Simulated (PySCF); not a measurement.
These are PBE0-D3(BJ)/def2-TZVP (PySCF) values and carry that method's errors.

```python
import json, numpy as np
from pyscf import gto, dft
from fastk import lowrank_exchange
atoms = """
C     -2.215732    -0.047709     0.169067
C     -0.769469     0.209582     0.451008
Si     0.564735    -0.250837    -0.507160
C      2.338086     0.113902    -0.074255
H     -2.681545    -0.635011     0.968377
H     -2.782355     0.887373     0.095839
H     -2.362324    -0.593378    -0.766060
H     -0.555319     0.750573     1.371451
H      0.357884    -0.990959    -1.775978
H      2.814926     0.722636    -0.845978
H      2.916247    -0.807468     0.027281
H      2.383819     0.656694     0.871524
"""
def scf(charge, spin, dm0=None):
    mol = gto.M(atom=atoms, basis='def2-tzvp', ecp={}, charge=charge, spin=spin, verbose=4, max_memory=5040)
    mf = dft.KS(mol, xc='pbe0').density_fit(auxbasis="def2-universal-jkfit")
    mf.disp = 'd3bj'
    mf.grids.level = 3
    mf.conv_tol = 1e-8
    mf.max_cycle = 60
    mf.kernel(dm0)
    if not mf.converged:
        mf = mf.newton().run(mf.mo_coeff, mf.mo_occ).undo_soscf()
    return mf
mf = scf(0, 0)
lowrank_exchange(mf)  # same exchange matrices as the stock routine, built faster for response steps
e, occ = np.ravel(mf.mo_energy), np.ravel(mf.mo_occ)
ev = 27.211386245988
occupied, empty = np.sort(e[occ > 0]) * ev, np.sort(e[occ == 0]) * ev
print("highest occupied levels (eV):", np.round(occupied[-6:], 3))
print("lowest empty levels (eV):", np.round(empty[:6], 3))
res = dict(converged=bool(mf.converged), energy=mf.e_tot, dispersion=float(mf.get_dispersion()) if mf.do_disp() else 0.0, nlc=bool(mf.do_nlc()), nao=mf.mol.nao, cycles=mf.cycles,
           occupied=occupied[-8:].tolist(), empty=empty[:8].tolist(), dipole=mf.dip_moment().tolist(), s2=float(mf.spin_square()[0]),
           mulliken=mf.mulliken_pop(verbose=3)[1].tolist(), meta_lowdin=mf.mulliken_meta(verbose=3)[1].tolist())
mf.grids = dft.gen_grid.Grids(mf.mol).set(level=1).build()  # coarser grid for the response steps
for singlet, n in ((True, 6), (False, 3)):
    td = mf.TDA(); td.singlet = singlet; td.nstates = n; td.conv_tol = 1e-4; td.kernel(); td.analyze(verbose=3)
    res["singlets" if singlet else "triplets"] = dict(e=(td.e * ev).tolist(), converged=np.ravel(td.converged).tolist(), f=td.oscillator_strength().tolist() if singlet else None)
dm = mf.make_rdm1()
res["vertical"] = []
for charge, spin in [(1, 1)]:
    ion = scf(charge, spin, np.array([dm / 2, dm / 2]) if dm.ndim == 2 else dm.sum(0))
    res["vertical"].append(dict(charge=charge, spin=spin, energy=ion.e_tot, converged=bool(ion.converged), s2=float(ion.spin_square()[0]), homo=float(np.ravel(ion.mo_energy)[np.ravel(ion.mo_occ) > 0].max() * ev)))
json.dump(res, open("result.json", "w"))
```

Output (fastk is a local helper that only speeds up exchange builds; the second block of atomic charges is the meta-Löwdin one):

```
nuclear repulsion = 153.642902385553
number of shells = 78
number of NR pGTOs = 265
number of NR cGTOs = 178
basis = def2-tzvp
ecp = {}

******** <class 'pyscf.df.df_jk.DFRKS'> ********
method = DFRKS
initial guess = minao
damping factor = 0
level_shift factor = 0
DIIS = <class 'pyscf.scf.diis.CDIIS'>
diis_start_cycle = 1
diis_space = 8
diis_damp = 0
SCF conv_tol = 1e-08
SCF conv_tol_grad = None
SCF max_cycles = 60
direct_scf = False
XC library pyscf.dft.libxc version 7.1.2
    S. Lehtola, C. Steigemann, M. J. T. Oliveira, and M. A. L. Marques,  SoftwareX 7, 1–5 (2018)
XC functionals = pbe0
    C. Adamo and V. Barone,  J. Chem. Phys. 110, 6158 (1999)
    M. Ernzerhof and G. E. Scuseria,  J. Chem. Phys. 110, 5029 (1999)
radial grids:
    Treutler-Ahlrichs [JCP 102, 346 (1995); DOI:10.1063/1.469408] (M4) radial grids

becke partition: Becke, JCP 88, 2547 (1988); DOI:10.1063/1.454033
grids dens level: 3
symmetrized grids: False
small_rho_cutoff = 0
Initial guess from minao.
tot grids = 140000
******** <class 'pyscf.df.df.DF'> ********
auxbasis = def2-universal-jkfit
Calc dispersion correction with DFTD3.
Parameters: xc=pbe0, version=d3bj, atm=False
init E= -408.446016281902
  HOMO = -0.252157681365929  LUMO = -0.0776175057845059  gap/eV = 4.74948
cycle= 1 E= -408.287420548372  delta_E= 0.159  |g|= 0.525  |ddm|= 2.42
  HOMO = -0.151977773475952  LUMO = 0.0276239468440639  gap/eV = 4.88721
cycle= 2 E= -408.134361719147  delta_E= 0.153  |g|= 0.861  |ddm|= 1.08
  HOMO = -0.213671551659761  LUMO = -0.0176583902277052  gap/eV = 5.33379
cycle= 3 E= -408.359639135794  delta_E= -0.225  |g|= 0.143  |ddm|= 0.796
  HOMO = -0.211252985155415  LUMO = -0.0194562586484821  gap/eV = 5.21905
cycle= 4 E= -408.365550381795  delta_E= -0.00591  |g|= 0.0357  |ddm|= 0.125
  HOMO = -0.213495907949383  LUMO = -0.0191584342648419  gap/eV = 5.28819
cycle= 5 E= -408.365858412612  delta_E= -0.000308  |g|= 0.007  |ddm|= 0.0261
  HOMO = -0.213057425224136  LUMO = -0.0183097762762117  gap/eV = 5.29935
cycle= 6 E= -408.365874234322  delta_E= -1.58e-05  |g|= 0.00212  |ddm|= 0.00784
  HOMO = -0.21329477086644  LUMO = -0.0184639485432925  gap/eV = 5.30162
cycle= 7 E= -408.365875407703  delta_E= -1.17e-06  |g|= 0.000538  |ddm|= 0.00166
  HOMO = -0.213298007748989  LUMO = -0.0184627525012218  gap/eV = 5.30174
cycle= 8 E= -408.365875475089  delta_E= -6.74e-08  |g|= 0.000167  |ddm|= 0.000448
  HOMO = -0.213293387852652  LUMO = -0.0184584643738255  gap/eV = 5.30173
cycle= 9 E= -408.365875482324  delta_E= -7.23e-09  |g|= 4.77e-05  |ddm|= 0.000124
  HOMO = -0.21330387941093  LUMO = -0.0184658150505328  gap/eV = 5.30181
Extra cycle  E= -408.365875481366  delta_E= 9.57e-10  |g|= 7.44e-05  |ddm|= 8.46e-05
converged SCF energy = -408.365875481366
highest occupied levels (eV): [-11.664 -11.18  -10.421  -9.337  -8.93   -5.804]
lowest empty levels (eV): [-0.502  0.871  1.325  2.134  2.326  2.631]
Calc dispersion correction with DFTD3.
Parameters: xc=pbe0, version=d3bj, atm=False
Dipole moment(X, Y, Z, Debye):  1.21478,  0.02484, -0.09618
 ** Mulliken atomic charges  **
charge of    0C =     -0.32121
charge of    1C =     -0.32458
charge of    2Si =      0.22623
charge of    3C =     -0.50472
charge of    4H =      0.12355
charge of    5H =      0.12353
charge of    6H =      0.11753
charge of    7H =      0.12046
charge of    8H =     -0.01388
charge of    9H =      0.15027
charge of   10H =      0.15025
charge of   11H =      0.15258
 ** Mulliken atomic charges  **
charge of    0C =     -0.32352
charge of    1C =     -0.45293
charge of    2Si =      0.55946
charge of    3C =     -0.59721
charge of    4H =      0.11852
charge of    5H =      0.11852
charge of    6H =      0.11238
charge of    7H =      0.12645
charge of    8H =     -0.08557
charge of    9H =      0.14050
charge of   10H =      0.14050
charge of   11H =      0.14291
tot grids = 41728

******** <class 'pyscf.tdscf.rks.TDA'> for <class 'pyscf.df.df_jk.DFRKS'> ********
nstates = 6 singlet
deg_eia_thresh = 1.000e-03
wfnsym = None
conv_tol = 0.0001
eigh lindep = 1e-12
eigh level_shift = 0
eigh max_cycle = 100

Excitation energies (eV)
[5.38834227 5.57651514 5.84790797 6.7206369  6.75601146 6.81916725]

** Singlet excitation energies and oscillator strengths **
Excited State   1:      5.38834 eV    230.10 nm  f=0.4128
Excited State   2:      5.57652 eV    222.33 nm  f=0.0169
Excited State   3:      5.84791 eV    212.01 nm  f=0.0425
Excited State   4:      6.72064 eV    184.48 nm  f=0.0020
Excited State   5:      6.75601 eV    183.52 nm  f=0.0212
Excited State   6:      6.81917 eV    181.82 nm  f=0.0006

******** <class 'pyscf.tdscf.rks.TDA'> for <class 'pyscf.df.df_jk.DFRKS'> ********
nstates = 3 triplet
deg_eia_thresh = 1.000e-03
wfnsym = None
conv_tol = 0.0001
eigh lindep = 1e-12
eigh level_shift = 0
eigh max_cycle = 100

Excitation energies (eV)
[2.61809639 4.8088304  5.4760667 ]

** Triplet excitation energies and oscillator strengths **
Excited State   1:      2.61810 eV    473.57 nm  f=0.0000
Excited State   2:      4.80883 eV    257.83 nm  f=0.0000
Excited State   3:      5.47607 eV    226.41 nm  f=0.0000

nuclear repulsion = 153.642902385553
number of shells = 78
number of NR pGTOs = 265
number of NR cGTOs = 178
basis = def2-tzvp
ecp = {}

******** <class 'pyscf.df.df_jk.DFUKS'> ********
method = DFUKS
initial guess = minao
damping factor = 0
level_shift factor = 0
DIIS = <class 'pyscf.scf.diis.CDIIS'>
diis_start_cycle = 1
diis_space = 8
diis_damp = 0
SCF conv_tol = 1e-08
SCF conv_tol_grad = None
SCF max_cycles = 60
direct_scf = False
number electrons alpha = 20  beta = 19
XC library pyscf.dft.libxc version 7.1.2
    S. Lehtola, C. Steigemann, M. J. T. Oliveira, and M. A. L. Marques,  SoftwareX 7, 1–5 (2018)
XC functionals = pbe0
    C. Adamo and V. Barone,  J. Chem. Phys. 110, 6158 (1999)
    M. Ernzerhof and G. E. Scuseria,  J. Chem. Phys. 110, 5029 (1999)
radial grids:
    Treutler-Ahlrichs [JCP 102, 346 (1995); DOI:10.1063/1.469408] (M4) radial grids

becke partition: Becke, JCP 88, 2547 (1988); DOI:10.1063/1.454033
grids dens level: 3
symmetrized grids: False
small_rho_cutoff = 0
tot grids = 140000
******** <class 'pyscf.df.df.DF'> ********
auxbasis = def2-universal-jkfit
Calc dispersion correction with DFTD3.
Parameters: xc=pbe0, version=d3bj, atm=False
init E= -408.365875481367
  alpha nocc = 20  HOMO = -0.213285672495527  LUMO = -0.0184561765407096
  beta  nocc = 19  HOMO = -0.328168310845259  LUMO = -0.21328567249553

WARN: HOMO -0.213285672495527 >= LUMO -0.21328567249553

cycle= 1 E= -408.037845054558  delta_E= 0.328  |g|= 0.236  |ddm|= 0.435
  alpha nocc = 20  HOMO = -0.556340839264121  LUMO = -0.272130236741052
  beta  nocc = 19  HOMO = -0.56837673206007  LUMO = -0.446187589327696
  HOMO = -0.556340839264  LUMO = -0.446187589328  gap/eV = 2.99742
cycle= 2 E= -408.027155639626  delta_E= 0.0107  |g|= 0.314  |ddm|= 0.484
  alpha nocc = 20  HOMO = -0.491676347445857  LUMO = -0.224164090488603
  beta  nocc = 19  HOMO = -0.554450595930674  LUMO = -0.3693867167988
  HOMO = -0.491676347446  LUMO = -0.369386716799  gap/eV = 3.32767
cycle= 3 E= -408.081757486745  delta_E= -0.0546  |g|= 0.0331  |ddm|= 0.202
  alpha nocc = 20  HOMO = -0.483999837380054  LUMO = -0.213287627159346
  beta  nocc = 19  HOMO = -0.54227725001308  LUMO = -0.355653397569959
  HOMO = -0.48399983738  LUMO = -0.35565339757  gap/eV = 3.49248
cycle= 4 E= -408.082351088147  delta_E= -0.000594  |g|= 0.0178  |ddm|= 0.0404
  alpha nocc = 20  HOMO = -0.483872178053776  LUMO = -0.212134663337835
  beta  nocc = 19  HOMO = -0.54459862891297  LUMO = -0.35299739294134
  HOMO = -0.483872178054  LUMO = -0.352997392941  gap/eV = 3.56128
cycle= 5 E= -408.082533868794  delta_E= -0.000183  |g|= 0.00344  |ddm|= 0.0146
  alpha nocc = 20  HOMO = -0.484617270408531  LUMO = -0.211976799426381
  beta  nocc = 19  HOMO = -0.544391954474558  LUMO = -0.352693619449219
  HOMO = -0.484617270409  LUMO = -0.352693619449  gap/eV = 3.58983
cycle= 6 E= -408.082548228413  delta_E= -1.44e-05  |g|= 0.00212  |ddm|= 0.00645
  alpha nocc = 20  HOMO = -0.484789955789523  LUMO = -0.211954719277756
  beta  nocc = 19  HOMO = -0.544675107554274  LUMO = -0.352639440210606
  HOMO = -0.48478995579  LUMO = -0.352639440211  gap/eV = 3.59600
cycle= 7 E= -408.082551557313  delta_E= -3.33e-06  |g|= 0.000711  |ddm|= 0.00227
  alpha nocc = 20  HOMO = -0.48482421213312  LUMO = -0.211959870082921
  beta  nocc = 19  HOMO = -0.544687015225562  LUMO = -0.352626701088258
  HOMO = -0.484824212133  LUMO = -0.352626701088  gap/eV = 3.59728
cycle= 8 E= -408.082552056085  delta_E= -4.99e-07  |g|= 0.000163  |ddm|= 0.00115
  alpha nocc = 20  HOMO = -0.484803631923032  LUMO = -0.211946257569629
  beta  nocc = 19  HOMO = -0.54468136691431  LUMO = -0.352618746024358
  HOMO = -0.484803631923  LUMO = -0.352618746024  gap/eV = 3.59693
cycle= 9 E= -408.082552084546  delta_E= -2.85e-08  |g|= 7.87e-05  |ddm|= 0.000286
  alpha nocc = 20  HOMO = -0.484799443635453  LUMO = -0.211942417083559
  beta  nocc = 19  HOMO = -0.54467250709643  LUMO = -0.352615784252659
  HOMO = -0.484799443635  LUMO = -0.352615784253  gap/eV = 3.59690
cycle= 10 E= -408.082552088325  delta_E= -3.78e-09  |g|= 3e-05  |ddm|= 8e-05
  alpha nocc = 20  HOMO = -0.484799877152092  LUMO = -0.211946684457924
  beta  nocc = 19  HOMO = -0.544676756481373  LUMO = -0.352619467405663
  HOMO = -0.484799877152  LUMO = -0.352619467406  gap/eV = 3.59681
Extra cycle  E= -408.082552088403  delta_E= -7.75e-11  |g|= 3.23e-05  |ddm|= 4.29e-05
converged SCF energy = -408.082552088403  <S^2> = 0.75388216  2S+1 = 2.0038784
```

Cost: roughly 100 core-seconds.
